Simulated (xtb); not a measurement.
xtb input (GFN-FF):

```bash
xtb mol.xyz --gfnff --opt tight --chrg 0 --uhf 0
```
mol.xyz:
```
6

C      0.49340060    -0.59685356     0.01157239
C     -0.79925408    -0.33162174     0.07436030
F     -1.72376420    -1.26740236     0.19996887
F     -1.34397049     0.86328454     0.02315194
Cl     1.68238799     0.63658921    -0.15211773
H      0.84413723    -1.61410440     0.06231804
```

Output:

```
-----------------------------------------------------------
     |                   =====================                   |
     |                           x T B                           |
     |                   =====================                   |
     |                         S. Grimme                         |
     |          Mulliken Center for Theoretical Chemistry        |
     |                    University of Bonn                     |
      -----------------------------------------------------------

   xtb is free software: you can redistribute it and/or modify it under
   the terms of the GNU Lesser General Public License as published by
   the Free Software Foundation, either version 3 of the License, or
   (at your option) any later version.

   xtb is distributed in the hope that it will be useful,
   but WITHOUT ANY WARRANTY; without even the implied warranty of
   MERCHANTABILITY or FITNESS FOR A PARTICULAR PURPOSE.  See the
   GNU Lesser General Public License for more details.

   Cite this work as:
   * C. Bannwarth, E. Caldeweyher, S. Ehlert, A. Hansen, P. Pracht,
     J. Seibert, S. Spicher, S. Grimme, WIREs Comput. Mol. Sci., 2020, 11,
     e01493. DOI: 10.1002/wcms.1493

   for GFN2-xTB:
   * C. Bannwarth, S. Ehlert and S. Grimme., J. Chem. Theory Comput., 2019,
     15, 1652-1671. DOI: 10.1021/acs.jctc.8b01176
   for GFN1-xTB:
   * S. Grimme, C. Bannwarth, P. Shushkov, J. Chem. Theory Comput., 2017,
     13, 1989-2009. DOI: 10.1021/acs.jctc.7b00118
   for GFN0-xTB:
   * P. Pracht, E. Caldeweyher, S. Ehlert, S. Grimme, ChemRxiv, 2019, preprint.
     DOI: 10.26434/chemrxiv.8326202.v1
   for GFN-FF:
   * S. Spicher and S. Grimme, Angew. Chem. Int. Ed., 2020, 59, 15665-15673.
     DOI: 10.1002/anie.202004239

   for ALPB and GBSA implicit solvation:
   * S. Ehlert, M. Stahn, S. Spicher, S. Grimme, J. Chem. Theory Comput.,
     2021, 17, 4250-4261. DOI: 10.1021/acs.jctc.1c00471

   for ddCOSMO and CPCM-X implicit solvation:
   * M. Stahn, S. Ehlert, S. Grimme, J. Phys. Chem. A,
     2023, XX, XXXX-XXXX. DOI: 10.1021/acs.jpca.3c04382

   for DFT-D4:
   * E. Caldeweyher, C. Bannwarth and S. Grimme, J. Chem. Phys., 2017,
     147, 034112. DOI: 10.1063/1.4993215
   * E. Caldeweyher, S. Ehlert, A. Hansen, H. Neugebauer, S. Spicher,
     C. Bannwarth and S. Grimme, J. Chem. Phys., 2019, 150, 154122.
     DOI: 10.1063/1.5090222
   * E. Caldeweyher, J.-M. Mewes, S. Ehlert and S. Grimme, Phys. Chem. Chem. Phys.
     2020, 22, 8499-8512. DOI: 10.1039/D0CP00502A

   for sTDA-xTB:
   * S. Grimme and C. Bannwarth, J. Chem. Phys., 2016, 145, 054103.
     DOI: 10.1063/1.4959605

   in the mass-spec context:
   * V. Asgeirsson, C. Bauer and S. Grimme, Chem. Sci., 2017, 8, 4879.
[...]
 total power (kW/mol):        -1.3914237 (step)-9541.7361 (real)
------------------------------------------------------------------------

 ANCopt (total)                0 d,  0 h,  0 min,  0.001 sec
 optimizer setup                ...        0 min,  0.000 sec (  6.470%)
 model hessian                  ...        0 min,  0.000 sec (  8.403%)
 ANC generation                 ...        0 min,  0.000 sec (  5.984%)
 coordinate transformation      ...        0 min,  0.000 sec (  2.207%)
 single point calculation       ...        0 min,  0.000 sec ( 23.136%)
 optimization log               ...        0 min,  0.000 sec ( 13.342%)
 hessian update                 ...        0 min,  0.000 sec (  1.827%)
 rational function              ...        0 min,  0.000 sec ( 23.189%)

================
 final structure:
================
6
 xtb: 6.7.1 (edcfbbe)
C            0.48310360414090       -0.61662257131522        0.01364158231575
C           -0.81523017324976       -0.33978508346508        0.07595671220416
F           -1.71820379431135       -1.33232767611556        0.20427246241520
F           -1.23787404358481        0.93626905852005        0.01120418896716
Cl           1.60331347859218        0.67021860263394       -0.14952485636721
H            0.83782797841284       -1.62786064025812        0.06370372046493

 Bond Distances (Angstroems)
 ---------------------------
C1-C2=1.3290         C1-Cl5=1.7139        C1-H6=1.0728         C2-C1=1.3290         C2-F3=1.3479         C2-F4=1.3458
F3-C2=1.3479         F4-C2=1.3458         Cl5-C1=1.7139        H6-C1=1.0728
 C  H  Rav=1.0728 sigma=0.0000  Rmin=1.0728  Rmax=1.0728     1
 C  C  Rav=1.3290 sigma=0.0000  Rmin=1.3290  Rmax=1.3290     1
 F  C  Rav=1.3469 sigma=0.0011  Rmin=1.3458  Rmax=1.3479     2
 Cl C  Rav=1.7139 sigma=0.0000  Rmin=1.7139  Rmax=1.7139     1

 selected bond angles (degree)
 --------------------
Cl5-C1-C2=119.12               H6-C1-C2=121.14                H6-C1-Cl5=119.74               F3-C2-C1=120.37
F4-C2-C1=120.14                F4-C2-F3=119.50

 selected dihedral angles (degree)
 ---------------------------------
F3-C2-C1-Cl5=180.00           F3-C2-C1-H6=  0.00            F4-C2-C1-Cl5=  0.00           F4-C2-C1-H6=180.00
           -------------------------------------------------
          |                Final Singlepoint                |
           -------------------------------------------------
         :::::::::::::::::::::::::::::::::::::::::::::::::::::
         ::                     SUMMARY                     ::
         :::::::::::::::::::::::::::::::::::::::::::::::::::::
         :: total energy              -0.771400261709 Eh    ::
         :: gradient norm              0.000299254128 Eh/a0 ::
         ::.................................................::
         :: bond energy               -0.777958379020 Eh    ::
         :: angle energy               0.000050754387 Eh    ::
         :: torsion energy             0.000000000000 Eh    ::
         :: repulsion energy           0.042690599830 Eh    ::
         :: electrostat energy        -0.033463945940 Eh    ::
         :: dispersion energy         -0.002118490942 Eh    ::
         :: HB energy                 -0.000000588973 Eh    ::
         :: XB energy                  0.000000000000 Eh    ::
         :: bonded atm energy         -0.000600211051 Eh    ::
         :: external energy            0.000000000000 Eh    ::
         :: add. restraining           0.000000000000 Eh    ::
         :: total charge              -0.000000000000 e     ::
         :::::::::::::::::::::::::::::::::::::::::::::::::::::

           -------------------------------------------------
          |                Property Printout                |
           -------------------------------------------------

molecular dipole:
                 x           y           z       tot (Debye)
 q only:        1.268      -0.304      -0.058       3.319
           -------------------------------------------------
          |                Geometry Summary                 |
           -------------------------------------------------

      molecular mass/u    :       98.4791564
   center of mass at/Å    :       -0.0250123       0.0315680      -0.0006807
  moments of inertia/u·Å² :        0.5041966E+02   0.2138399E+03   0.2642596E+03
rotational constants/cm⁻¹ :        0.3343464E+00   0.7883296E-01   0.6379195E-01

 * 3 selected distances

     #   Z          #   Z                                           value/Å
     1   6 C        2   6 C                                       1.3289820
     1   6 C        5  17 Cl                                      1.7139003 (max)
     1   6 C        6   1 H                                       1.0728179 (min)

 * 3 distinct bonds (by element types)

   Z      Z             #   av. dist./Å        max./Å        min./Å
   1 H    6 C           1     1.0728179     1.0728179     1.0728179
   6 C    6 C           1     1.3289820     1.3289820     1.3289820
   6 C   17 Cl          1     1.7139003     1.7139003     1.7139003

optimized geometry written to: xtbopt.xyz

           -------------------------------------------------
          | TOTAL ENERGY               -0.771400261709 Eh   |
          | GRADIENT NORM               0.000299254128 Eh/α |
           -------------------------------------------------
########################################################################
Note: The following floating-point exceptions are signalling: IEEE_UNDERFLOW_FLAG IEEE_DENORMAL
normal termination of xtb
[WARNING] Runtime exception occurred
-1- gfnff_setup: Could not read topology file.
########################################################################

------------------------------------------------------------------------
------------------------------------------------------------------------
 total:
 SCF:
 ANC optimizer:
```
